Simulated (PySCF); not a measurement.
The aim was a calculation of cyclopropane (C3H6), singlet, at a GFN2-xTB geometry with PBE0/6-31G* (PySCF).

Input for PySCF:
```python
from pyscf import gto, scf, dft

mol = gto.M(
    atom='''
C    -0.00164658    0.86387943    0.01427651
C     0.74902842   -0.43063952    0.00048003
C    -0.74738184   -0.43323991   -0.01475654
H    -0.01194048    1.44007117    0.92692109
H     0.00639391    1.46994805   -0.87882997
H     1.27073624   -0.71037648   -0.90206703
H    -1.26796296   -0.74463313    0.87802147
H    -1.24962857   -0.71475626   -0.92772959
''',
    basis='6-31g*',
    charge=0,
    spin=0,
    verbose=4,
)

mf = dft.RKS(mol)
mf.xc = 'pbe0'
mf.kernel()
mf.analyze()
```

It wrote (shortened):

```
Traceback (most recent call last):
  File "input.py", line 3, in <module>
  File "site-packages/pyscf/gto/mole.py", line 119, in M
  File "site-packages/pyscf/gto/mole.py", line 2604, in build
  File "site-packages/pyscf/gto/mole.py", line 2392, in nelec
RuntimeError: Electron number 23 and spin 0 are not consistent
Note mol.spin = 2S = Nalpha - Nbeta, not 2S+1
```

Task: Diagnose this run.

Result: The line of atom 7 (H) was lost. The program stops before any SCF cycle: `RuntimeError: Electron number 23 and spin 0 are not consistent`. Mend: put the missing hydrogen line back.
```diff
     atom='''
-C    -0.00164658    0.86387943    0.01427651
-C     0.74902842   -0.43063952    0.00048003
-C    -0.74738184   -0.43323991   -0.01475654
-H    -0.01194048    1.44007117    0.92692109
-H     0.00639391    1.46994805   -0.87882997
-H     1.27073624   -0.71037648   -0.90206703
-H    -1.26796296   -0.74463313    0.87802147
-H    -1.24962857   -0.71475626   -0.92772959
+C    -0.001647    0.863879    0.014277
+C     0.749028   -0.430640    0.000480
+C    -0.747382   -0.433240   -0.014757
+H    -0.011940    1.440071    0.926921
+H     0.006394    1.469948   -0.878830
+H     1.270736   -0.710376   -0.902067
+H     1.252402   -0.740253    0.903684
+H    -1.267963   -0.744633    0.878021
+H    -1.249629   -0.714756   -0.927730
 ''',
```
The mended run converges to -117.74504 Eh.
